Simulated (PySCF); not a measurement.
Identify the unknown among the candidates.

All candidates are C6H11F3.

* Rotational structure: rotational constants A, B, C: 1.971, 1.108, 1.034 GHz [PBE0-D3(BJ)/def2-SVP]
* 13C NMR: chemical shifts (computed TMS as zero) by class: 122.2 (1 C), 86.7 (1 C), 44.9 (1 C), 32.1 (1 C), 15.0 (1 C), 7.7 (1 C) ppm [GIAO PBE0/pcSseg-1]
* UV, strongest line: among the 10 lowest singlet transitions: S4 at 9.31 eV (133 nm, f = 0.043) [TDDFT CAM-B3LYP/def2-SVPD]
* 1H NMR: chemical shifts (computed TMS as zero) by class: 5.84 (1 H), 4.35 (1 H), 4.15 (1 H), 2.27 (1 H), 1.45 (1 H), 1.01 (3 H), 0.76 (3 H) ppm [GIAO PBE0/pcSseg-1]
* UV, first state: lowest singlet excitation: 9.05 eV (137 nm, f = 0.013) [TDDFT CAM-B3LYP/def2-SVPD]
* Valence photoelectron: vertical ionisation energy: 11.36 eV [ΔSCF CAM-B3LYP/def2-SVPD]
* Triplet: lowest triplet excitation (Tamm–Dancoff): 8.81 eV [TDA CAM-B3LYP/def2-SVPD]
* Polarisability: 74.9 au [CAM-B3LYP/def2-SVPD]

The electronic properties come from PySCF, for the isolated species, density fitting. Levels stand in brackets. Geometry: PBE0-D3(BJ)/def2-SVP, one conformer, isolated molecule. NMR values are class means; diastereotopic atoms form classes of their own.

Question: Which candidate is it?
A. `C[C@@H](CF)[C@@H](C)C(F)F`
B. `C[C@H](C(F)F)[C@@H](C)CF`
C. `CC(C)(CF)CC(F)F`
D. `CC[C@@](C)(F)CC(F)F`
E. `CC(F)(F)C(C)(C)CF`

Answer: B. It is `C[C@H](C(F)F)[C@@H](C)CF`. Numbering: `[CH3:1][C@H:2]([CH:3]([F:4])[F:5])[C@@H:6]([CH3:7])[CH2:8][F:9]`. Its formula, C6H11F3, gives 0 degrees of unsaturation, so no ring and no π bond. 6 carbons fall into 6 classes; from least to most shielded: CHF2 carbon [C3] (122.2 ppm), sp3 C–F carbon [C8] (86.7 ppm), sp3 CH carbon [C2] (44.9 ppm), sp3 CH carbon [C6] (32.1 ppm), methyl carbon [C7] (15.0 ppm), methyl carbon [C1] (7.7 ppm). Hydrogen classes from least to most shielded: 1 H on a CHF2 carbon, C3 (5.84 ppm), 1 H on an sp3 C–F carbon, C8 (4.35 ppm), 1 H on an sp3 C–F carbon, C8 (4.15 ppm), 1 H on an sp3 CH carbon, C6 (2.27 ppm), 1 H on an sp3 CH carbon, C2 (1.45 ppm), 3 H on a methyl carbon, C1 (1.01 ppm), 3 H on a methyl carbon, C7 (0.76 ppm). The first electron is taken from the HOMO, whose largest Löwdin shares are 0.17 on the CHF2 carbon, 0.16 on an sp3 CH carbon and 0.10 on each of 2 atoms of one kind (fluorine of a CF2 group). The optimised geometry has point group C1 and is an asymmetric top.

The others, at the same levels:
- `CC(C)(CF)CC(F)F` fails: it has 5 carbon classes against 6; its computed 13C shifts are 118.9 (1 C), 94.2 (1 C), 49.4 (1 C), 33.8 (1 C), 26.0 (2 C) ppm, 1H shifts are 6.28 (1 H), 4.18 (2 H), 1.54 (2 H), 0.96 (6 H) ppm and rotational constant A is 2.115 GHz (against 1.971 GHz).
- `C[C@@H](CF)[C@@H](C)C(F)F` fails: its computed 13C shifts are 122.8 (1 C), 85.1 (1 C), 35.3 (1 C), 30.5 (1 C), 11.0 (1 C), 7.8 (1 C) ppm, 1H shifts are 5.83 (1 H), 4.28 (1 H), 4.04 (1 H), 2.41 (1 H), 1.97 (1 H), 0.90 (3 H), 0.82 (3 H) ppm and lowest singlet excitation is 8.90 eV (139 nm, f = 0.004) (against 9.05 eV).
- `CC[C@@](C)(F)CC(F)F` fails: its computed 13C shifts are 118.3 (1 C), 94.0 (1 C), 43.4 (1 C), 33.9 (1 C), 27.8 (1 C), 11.0 (1 C) ppm, 1H shifts are 6.03 (1 H), 2.00 (1 H), 1.93 (1 H), 1.75 (1 H), 1.43 (1 H), 1.31 (3 H), 0.89 (3 H) ppm and strongest line among the 10 lowest singlet transitions is S7 at 9.92 eV (125 nm, f = 0.069) (against S4 at 9.31 eV).
- `CC(F)(F)C(C)(C)CF` fails: it has 5 carbon classes against 6; its computed 13C shifts are 128.4 (1 C), 85.7 (1 C), 43.3 (1 C), 20.2 (1 C), 20.0 (2 C) ppm, 1H shifts are 4.46 (2 H), 1.49 (3 H), 1.05 (6 H) ppm and strongest line among the 10 lowest singlet transitions is S9 at 10.21 eV (121 nm, f = 0.118) (against S4 at 9.31 eV).

Each candidate is one conformer, not necessarily the lowest. The conformers computed, where there is a choice (atom-mapped SMILES and torsion angles):
- `[CH3:1][C@H:2]([CH:3]([F:4])[F:5])[C@@H:6]([CH3:7])[CH2:8][F:9]`: C1–C2–C3–F4 59°, C1–C2–C6–C7 -77°, C2–C6–C8–F9 52°
- `[CH3:1][C:2]([CH3:3])([CH2:4][F:5])[CH2:6][CH:7]([F:8])[F:9]`: C1–C2–C4–F5 -177°, C1–C2–C6–C7 -179°, C2–C6–C7–F8 -67°
- `[CH3:1][C@@H:2]([CH2:3][F:4])[C@@H:5]([CH3:6])[CH:7]([F:8])[F:9]`: C1–C2–C3–F4 -178°, C1–C2–C5–C6 -50°, C2–C5–C7–F8 51°
- `[CH3:1][CH2:2][C@@:3]([CH3:4])([F:5])[CH2:6][CH:7]([F:8])[F:9]`: C1–C2–C3–C4 67°, C2–C3–C6–C7 -59°, C3–C6–C7–F8 74°
- `[CH3:1][C:2]([F:3])([F:4])[C:5]([CH3:6])([CH3:7])[CH2:8][F:9]`: C1–C2–C5–C6 61°, C2–C5–C8–F9 180°

Wall times with 20 atoms in the input: PBE0/pcSseg-1 NMR shielding (5 runs), 23 to 84 s each; PBE0-D3(BJ)/def2-SVP geometry optimisation (2 runs), 2.4 to 6.2 min each; TDDFT CAM-B3LYP/def2-SVPD (4 runs), 4.5 to 17 min each. They ran on one thread of various AMD EPYC and Arm Neoverse processors. The times give a sense of scale, and aren't a controlled comparison. The hosts were shared with other jobs.
